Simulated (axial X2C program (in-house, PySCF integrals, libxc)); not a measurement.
**Ionising FrO**

Computed with an in-house relativistic program for diatomic molecules, spin-free (one-electron X2C) or two-component (2c: spin–orbit coupling with atomic mean-field Coulomb and Gaunt terms, which also bring small scalar terms), in Dyall basis sets with cores contracted in-house; open shells are unrestricted.

Basis sets: Fr dyall-cv3z, O dyall-av3z. Frozen shells (counts by l): FrO Fr 5s4p3d1f, O 1s, 15 electrons correlated; FrO⁺ Fr 5s4p3d1f, O 1s, 14 electrons correlated. Coupled cluster in natural virtuals with an MP2 remainder. Where the outer core of a metal is frozen, bonds come out longer and ionisation energies lower.

| Hamiltonian | level | FrO state | Re (Å) | ωe (cm⁻¹) | De (eV) |
| --- | --- | --- | --- | --- | --- |
| spin-free | HF | M_S = 1/2, Λ = 0 | 2.475 | 330.1 | 1.07 |
| spin-free | PBE0 | M_S = 1/2, Λ = 0 | 2.345 | 349.5 | 2.95 |
| spin-free | MP2 | M_S = 1/2, Λ = 0 | 2.387 | 342.1 | 2.94 |
| 2c | HF | Ω = 1/2 | 2.466 | 332.5 | 1.08 |
| 2c | PBE0 | Ω = 1/2 | 2.334 | 352.7 | 2.97 |
| 2c | MP2 | Ω = 1/2 | 2.378 | 344.6 | 2.95 |
| 2c | CCSD | Ω = 1/2 | 2.385 | 344.4 | 2.74 |
| 2c | CCSD(T) | Ω = 1/2 | 2.378 | 344.7 | 2.82 |

Adiabatic ionisation energy (minimum to minimum, no zero-point term) and constants of FrO⁺:

```tsv
Hamiltonian	level	FrO⁺ state	IE (eV)	Re (Å)	ωe (cm⁻¹)	De (eV)	fragments
spin-free	HF	M_S = 1, Λ = 0	4.56	3.653	65.3	0.09	Fr+ + O
spin-free	PBE0	M_S = 1, Λ = 0	6.87	3.461	81.7	0.12	Fr+ + O
spin-free	MP2	M_S = 1, Λ = 0	6.79	3.493	81.1	0.12	Fr+ + O
2c	HF	Ω = 1	4.59	3.658	64.8	0.08	Fr+ + O
2c	PBE0	Ω = 1	6.91	3.458	81.9	0.12	Fr+ + O
2c	MP2	Ω = 1	6.82	3.495	80.7	0.11	Fr+ + O
2c	CCSD	Ω = 1	6.59	3.505	80.4	0.12	Fr+ + O
2c	CCSD(T)	Ω = 1	6.73	3.493	81.8	0.10	Fr+ + O
```

(1) Add the zero-point terms to the ionisation energy at CCSD(T), 2c, and say whether the electron removed was bonding.

(2) Close the cycle De(FrO⁺) + IE(FrO) = De(FrO) + IE(Fr) to find the atomic ionisation energy at CCSD(T), 2c.

Each entry is the lowest single determinant of a limited PBE0 search at one distance. De goes to single-determinant-based atoms at the same level (for ions the charge split of lowest energy) and is withheld (n/a) where an atom does not fit its ground term or J level. Main or longest-lived isotopes. One determinant is a doubtful description, or other states lie close, for FrO, FrO⁺; these need not be ground states, and all values refer to the states named. Some open-shell Ω = 0 determinants are out of reach, so the Ω given for FrO⁺ need not be the lowest component. With several unpaired electrons the Ω given is that of one determinant, not necessarily of the lowest component. Some light 2c atoms are not at their ground J level, so De misses part of their lowering (0.04 eV or less). The functionals have no current term, which raises determinants with orbital currents.

Answers

(1) IE0 = IE + (ωe⁺ − ωe)/2 = 6.73 + (-0.016) = 6.71 eV. Re changes by 1.115 Å, but the two determinants differ by more than one electron in one block, so no single orbital tells the change.

(2) IE(Fr) = 0.10 + 6.73 − 2.82 = 4.01 eV, for the determinants used.

Timing: 14 timed runs behind this (inputs of 2 atoms) took 3.7 to 69 s of wall time each (median 8.7 s), on one thread of Arm Neoverse V1 (where recorded). Some hosts were shared with other jobs.
